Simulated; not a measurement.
Hs27+, 81 electrons, occupied as [Xe] 4f14 5d10 5f(5/2: 2, 7/2: 0) 6s1 (not the ground configuration).

Method: Dirac Kohn-Sham, BLYP, spin-unpolarised, spherical densities, finite nucleus; Fermi nuclear charge, rms radius 5.97 fm (estimated from 0.836 A^(1/3) + 0.57 fm); computed with a radial shooting solver on a logarithmic mesh with Libxc functionals.

Energy parts (eV):
total: -1158651.15
kinetic: 1593620.31
electron-nucleus: -3092777.61
Hartree: 357482.04
exchange-correlation: -16975.88

Orbitals (lengths in bohr, moments of r in powers of bohr; <r^-3> diverges for s and p1/2):
orbital	occ.	eigenvalue (eV)	<r^-3>	<1/r>
1s1/2	2	-174211.7	-	169.8
2s1/2	2	-35352.16	-	44.91
2p1/2	2	-34404.31	-	45.30
2p3/2	4	-25571.09	64360	27.52
3s1/2	2	-9901.703	-	15.89
3p1/2	2	-9443.668	-	15.90
3p3/2	4	-7324.481	17200	11.16
3d3/2	4	-6605.869	3107	11.06
3d5/2	6	-6227.252	2135	10.31
4s1/2	2	-3270.889	-	6.808
4p1/2	2	-3050.078	-	6.724
4p3/2	4	-2450.828	4995	5.111
4d3/2	4	-2105.766	878.9	4.946
4d5/2	6	-2004.805	583.6	4.676
4f5/2	6	-1552.972	157.6	4.464
4f7/2	8	-1523.457	143.9	4.364
5s1/2	2	-1314.081	-	3.207
5p1/2	2	-1215.829	-	3.115
5p3/2	4	-1036.299	1527	2.519
5d3/2	4	-888.5541	252.3	2.358
5d5/2	6	-859.9231	167.5	2.259
6s1/2	1	-680.4530	-	1.716
5f5/2	2	-679.8246	39.33	2.021
5f7/2	0	-672.5449	35.96	1.989

The highest occupied level is 5f5/2 at -679.82 eV. The density falls to 0.001 e/bohr^3 at r = 1.63 bohr. Summed over all electrons, <r^2> = 11.01 bohr^2, which gives a Langevin (diamagnetic) susceptibility term of -8.72 x 10^-6 cm^3/mol. The electron density at the nucleus is 2.461e+07 e/bohr^3.

The calculation behind this took 0.22 s on one thread (processor not recorded).
